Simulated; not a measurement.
Values are calculated unless marked as measured or tabulated.
All-electron atom: Cm3+ in [Hg] 5f7 6p5 7s1 (not the ground configuration).

Code: a radial shooting solver on a logarithmic mesh with Libxc functionals. Model: scalar-relativistic Kohn-Sham, MS2 meta-GGA, spin-unpolarised, spherical densities, finite nucleus; meta-GGA in the generalised Kohn-Sham scheme; Fermi nuclear charge, rms radius 5.8153 fm.

Energy parts (hartree):
| part | energy |
|---|---|
| total | -31196.2983 |
| kinetic | 37334.0007 |
| electron-nucleus | -79453.7935 |
| Hartree | 11430.2500 |
| exchange-correlation | -506.7555 |

Orbitals (lengths in bohr, moments of r in powers of bohr; <r^-3> diverges for s and p1/2; r(max) is where P^2 peaks):
| orbital | occ. | eigenvalue (hartree) | <r^-3> | <1/r> | r(max) | <r^4> |
|---|---|---|---|---|---|---|
| 1s | 2 | -4733.524 | - | 132.6 | 0.007505 | 1.557e-07 |
| 2s | 2 | -901.3011 | - | 31.31 | 0.04516 | 0.00002084 |
| 2p | 6 | -737.4402 | 57040 | 25.51 | 0.03909 | 0.00001985 |
| 3s | 2 | -231.7867 | - | 11.50 | 0.1281 | 0.0007323 |
| 3p | 6 | -186.6768 | 14070 | 9.881 | 0.1320 | 0.0009041 |
| 3d | 10 | -150.0063 | 1501 | 9.116 | 0.1082 | 0.0007033 |
| 4s | 2 | -61.56106 | - | 5.026 | 0.2849 | 0.01444 |
| 4p | 6 | -46.82708 | 3781 | 4.378 | 0.3063 | 0.02047 |
| 4d | 10 | -32.83600 | 371.3 | 3.953 | 0.3090 | 0.02543 |
| 4f | 14 | -18.36833 | 84.47 | 3.612 | 0.2665 | 0.02739 |
| 5s | 2 | -14.81094 | - | 2.293 | 0.5854 | 0.2474 |
| 5p | 6 | -10.18550 | 930.2 | 1.969 | 0.6523 | 0.4106 |
| 5d | 10 | -5.51728 | 76.24 | 1.650 | 0.7307 | 0.8072 |
| 5f | 7 | -1.28631 | 8.890 | 1.119 | 0.9159 | 5.354 |
| 6s | 2 | -3.08876 | - | 0.9892 | 1.230 | 5.602 |
| 6p | 5 | -1.96148 | 155.9 | 0.7910 | 1.468 | 12.83 |
| 7s | 1 | -0.91659 | - | 0.4215 | 2.794 | 141.1 |

The highest occupied level is 7s at -24.942 eV. The density falls to 0.001 e/bohr^3 at r = 4.07 bohr.

The calculation behind this took 0.18 s of wall time on one thread (processor not recorded).
